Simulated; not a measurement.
Species: La+. Configuration: [Xe] 5d2. All-electron calculation, scalar-relativistic Kohn-Sham, exchange-only LDA, spin-polarised, spherical densities, finite nucleus; open shells are filled with parallel spins first (spin-orbit coupling, left out, can overturn this in heavy ions); Fermi nuclear charge, rms radius 4.855 fm. Program: a radial shooting solver on a logarithmic mesh with Libxc functionals.

Local quantities along the radius. ELF = 1/(1 + alpha^2) is the electron localisation function; alpha = (tau - tau_W)/tau_unif compares the Pauli kinetic energy density with that of the uniform gas (summed over spins); -r V(r) is the screened charge that the Kohn-Sham potential of spin up presents (atomic units); r v_xc is r times the local exchange-correlation potential of spin up (hartree bohr). tau is taken from the large components.

r (bohr),ELF,alpha,-r V(r),r v_xc
0.001594,0.999,0.02466,56.52,-0.08805
0.002144,0.999,0.02625,56.35,-0.1139
0.002905,0.999,0.02922,56.11,-0.1472
0.003906,0.999,0.03417,55.80,-0.1871
0.005252,0.998,0.04263,55.39,-0.2348
0.007061,0.997,0.05774,54.84,-0.2895
0.009493,0.993,0.08679,54.13,-0.3488
0.01276,0.978,0.1484,53.20,-0.4080
0.01716,0.921,0.2933,52.02,-0.4603
0.02326,0.699,0.6563,50.49,-0.5018
0.03127,0.385,1.264,48.62,-0.5392
0.04204,0.349,1.365,46.35,-0.6056
0.05652,0.593,0.8278,43.62,-0.7168
0.07599,0.748,0.5811,40.40,-0.8270
0.1022,0.603,0.8113,36.72,-0.8788
0.1374,0.334,1.413,32.64,-0.9087
0.1861,0.547,0.9098,28.15,-1.041
0.2503,0.759,0.5639,23.71,-1.149
0.3365,0.478,1.045,19.45,-1.062
0.4524,0.236,1.799,15.41,-1.006
0.6082,0.732,0.6043,11.68,-1.171
0.8177,0.656,0.7247,8.470,-1.146
1.099,0.267,1.655,5.985,-0.9758
1.49,0.570,0.8680,4.158,-0.9705
2.003,0.738,0.5963,2.934,-0.9590
2.693,0.420,1.175,2.185,-0.8286
3.621,0.142,2.461,1.773,-0.6650
4.868,0.051,4.324,1.520,-0.4967
6.546,0.009,10.56,1.314,-0.3112
8.8,0.000,46.82,1.147,-0.1472

On this mesh the ELF has minima near r = 0.036, 0.14, 0.39, 1.1 bohr, which separate the shells, and maxima near 0.076 (0.75), 0.25 (0.76), 0.71 (0.76), 2.0 (0.74).

The calculation behind this needed 0.18 s of wall time on one thread (processor not recorded).
